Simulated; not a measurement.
Values are calculated unless marked as measured or tabulated.
The fermium ion Fm2+, 98 electrons, occupied as [Rn] 5f11 7p1 (not the ground configuration).

Code: a radial shooting solver on a logarithmic mesh with Libxc functionals. Model: Dirac Kohn-Sham, PBE, spin-unpolarised, spherical densities, finite nucleus; open shells are shared between the two j in proportion to 2j + 1; Fermi nuclear charge, rms radius 5.89 fm (estimated from 0.836 A^(1/3) + 0.57 fm).

Energy parts (hartree):
| part | energy |
|---|---|
| total | -34880.0101 |
| kinetic | 44890.1214 |
| electron-nucleus | -91986.5491 |
| Hartree | 12776.5033 |
| exchange-correlation | -560.0858 |

Orbitals (lengths in bohr, moments of r in powers of bohr; r(90%) holds 90 % of the orbital's charge):
| orbital | occ. | eigenvalue (hartree) | r(90%) | <r^2> | <r> |
|---|---|---|---|---|---|
| 1s1/2 | 2 | -5224.284 | 0.0225 | 0.0002052 | 0.01201 |
| 2s1/2 | 2 | -1008.731 | 0.0789 | 0.002977 | 0.04948 |
| 2p1/2 | 2 | -977.1274 | 0.0677 | 0.002004 | 0.03950 |
| 2p3/2 | 4 | -762.2871 | 0.0828 | 0.003160 | 0.05089 |
| 3s1/2 | 2 | -261.8152 | 0.192 | 0.01934 | 0.1294 |
| 3p1/2 | 2 | -247.0041 | 0.184 | 0.01719 | 0.1208 |
| 3p3/2 | 4 | -196.4316 | 0.212 | 0.02321 | 0.1412 |
| 3d3/2 | 4 | -173.0777 | 0.188 | 0.01722 | 0.1211 |
| 3d5/2 | 6 | -163.3599 | 0.196 | 0.01880 | 0.1270 |
| 4s1/2 | 2 | -70.39610 | 0.400 | 0.08817 | 0.2792 |
| 4p1/2 | 2 | -63.47435 | 0.400 | 0.08689 | 0.2760 |
| 4p3/2 | 4 | -49.74601 | 0.454 | 0.1125 | 0.3147 |
| 4d3/2 | 4 | -38.80509 | 0.456 | 0.1095 | 0.3084 |
| 4d5/2 | 6 | -36.36745 | 0.471 | 0.1173 | 0.3195 |
| 4f5/2 | 6 | -21.95103 | 0.464 | 0.1061 | 0.3022 |
| 4f7/2 | 8 | -21.27397 | 0.471 | 0.1097 | 0.3075 |
| 5s1/2 | 2 | -16.79185 | 0.800 | 0.3603 | 0.5675 |
| 5p1/2 | 2 | -13.92530 | 0.830 | 0.3834 | 0.5841 |
| 5p3/2 | 4 | -10.36894 | 0.945 | 0.4971 | 0.6654 |
| 5d3/2 | 4 | -6.16585 | 1.05 | 0.6001 | 0.7269 |
| 5d5/2 | 6 | -5.63860 | 1.10 | 0.6466 | 0.7545 |
| 6s1/2 | 2 | -2.99118 | 1.77 | 1.725 | 1.243 |
| 6p1/2 | 2 | -2.12406 | 1.98 | 2.122 | 1.374 |
| 6p3/2 | 4 | -1.55078 | 2.35 | 2.977 | 1.627 |
| 5f5/2 | 4.71429 | -1.04286 | 1.67 | 1.337 | 1.051 |
| 5f7/2 | 6.28571 | -0.96640 | 1.73 | 1.427 | 1.083 |
| 7p1/2 | 0.333333 | -0.50535 | 5.23 | 14.89 | 3.655 |
| 7p3/2 | 0.666667 | -0.43385 | 5.92 | 19.36 | 4.174 |

The highest occupied level is 7p3/2 at -11.806 eV. The density falls to 0.001 e/bohr^3 at r = 4.57 bohr. Summed over all electrons, <r^2> = 66.33 bohr^2, which gives a Langevin (diamagnetic) susceptibility term of -52.5 x 10^-6 cm^3/mol.

The run behind this took 0.23 s on one thread (processor not recorded).
